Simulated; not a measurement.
Species: Pu LIX. Configuration: [Ar] 3d10 4s2 4p5.5 5s0.5 (fractional occupations, a model configuration).

All-electron calculation, Dirac Kohn-Sham, PBE, spin-unpolarised, spherical densities, finite nucleus; open shells fill j = l - 1/2 first; Fermi nuclear charge, rms radius 5.8948 fm. Program: a radial shooting solver on a logarithmic mesh with Libxc functionals.

Energy parts (hartree):
part                       energy
total                 -26956.4911
kinetic                33973.1015
electron-nucleus      -65324.6374
Hartree                 4756.8205
exchange-correlation    -361.7757

Orbitals (lengths in bohr, moments of r in powers of bohr; <r^-3> diverges for s and p1/2; r(90%) holds 90 % of the orbital's charge):
| orbital | occ. | eigenvalue (hartree) | <r> | r(90%) | <r^-3> |
|---|---|---|---|---|---|
| 1s1/2 | 2 | -4602.265 | 0.01323 | 0.0246 | - |
| 2s1/2 | 2 | -966.4271 | 0.05464 | 0.0866 | - |
| 2p1/2 | 2 | -938.1928 | 0.04408 | 0.0748 | - |
| 2p3/2 | 4 | -781.3079 | 0.05454 | 0.0887 | 38320 |
| 3s1/2 | 2 | -332.2543 | 0.1406 | 0.207 | - |
| 3p1/2 | 2 | -319.6223 | 0.1316 | 0.199 | - |
| 3p3/2 | 4 | -281.9857 | 0.1493 | 0.223 | 9998 |
| 3d3/2 | 4 | -262.4692 | 0.1283 | 0.199 | 1785 |
| 3d5/2 | 6 | -254.8184 | 0.1335 | 0.205 | 1359 |
| 4s1/2 | 2 | -158.5806 | 0.2812 | 0.399 | - |
| 4p1/2 | 2 | -152.9356 | 0.2758 | 0.396 | - |
| 4p3/2 | 3.5 | -140.1742 | 0.3014 | 0.430 | 3532 |
| 5s1/2 | 0.5 | -92.44438 | 0.4762 | 0.661 | - |

The highest occupied level is 5s1/2 at -2515.5 eV. Summed over all electrons, <r^2> = 1.257 bohr^2, which gives a Langevin (diamagnetic) susceptibility term of -0.996 x 10^-6 cm^3/mol. The density falls to 0.001 e/bohr^3 at r = 0.95 bohr.

Time and hardware: the run behind this needed 0.09 s of wall time on one thread (processor not recorded).
